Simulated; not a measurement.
Species: Bk5+. Configuration: [Rn] 5f6 (the NIST ground configuration).

Method: Dirac Kohn-Sham, PBE, spin-unpolarised, spherical densities, finite nucleus; open shells are shared between the two j in proportion to 2j + 1; Fermi nuclear charge, rms radius 5.82 fm (estimated from 0.836 A^(1/3) + 0.57 fm); computed with a radial shooting solver on a logarithmic mesh with Libxc functionals.

Energy parts (eV):
total: -876043.78
kinetic: 1104656.72
electron-nucleus: -2284742.05
Hartree: 318363.38
exchange-correlation: -14321.82

Orbitals (lengths in bohr, moments of r in powers of bohr):
orbital     occ.  eigenvalue (eV)       <r^4>
1s1/2          2        -131763.6   1.474e-07
2s1/2          2        -25169.69  0.00001943
2p1/2          2        -24349.88  0.00001089
2p3/2          4        -19354.01  0.00002260
3s1/2          2        -6509.321   0.0006894
3p1/2          2        -6127.836   0.0005773
3p3/2          4        -4960.805   0.0009810
3d3/2          4        -4355.605   0.0006120
3d5/2          6        -4126.282   0.0007098
4s1/2          2        -1756.758     0.01361
4p1/2          2        -1580.499     0.01364
4p3/2          4        -1268.091     0.02190
4d3/2          4        -987.8445     0.02225
4d5/2          6        -931.4843     0.02526
4f5/2          6        -562.4725     0.02456
4f7/2          8        -547.1318     0.02608
5s1/2          2        -448.4508      0.2281
5p1/2          2        -376.9035      0.2658
5p3/2          4        -297.9310      0.4284
5d3/2          4        -192.4127      0.6656
5d5/2          6        -180.5014      0.7630
5f5/2    2.57143         -65.2155       3.165
5f7/2    3.42857         -63.4170       3.440
6s1/2          2        -112.8549       4.661
6p1/2          2         -90.2779       6.729
6p3/2          4         -75.3320       11.22
6d3/2          0         -47.6710       29.26
6d5/2          0         -46.0725       33.09
7s1/2          0         -42.8081       82.74

The highest occupied level is 5f7/2 at -63.417 eV. For comparison, the ionisation energy in NIST's Atomic Spectra Database is 70 eV (theoretical). In exact Kohn-Sham theory the highest level is minus the ionisation energy, but local and semilocal functionals leave it too shallow, through self-interaction and a potential that decays too fast; potentials with the right tail come closer. Summed over all electrons, <r^2> = 42.48 bohr^2, which gives a Langevin (diamagnetic) susceptibility term of -33.6 x 10^-6 cm^3/mol. The density falls to 0.001 e/bohr^3 at r = 3.14 bohr. The electron density at the nucleus is 9.453e+06 e/bohr^3.

Beside tabulated values, note that spin-unpolarised runs miss the spin-polarisation part of the exchange energy of open shells.

The run behind this took 0.19 s (wall time) on one thread (processor not recorded).
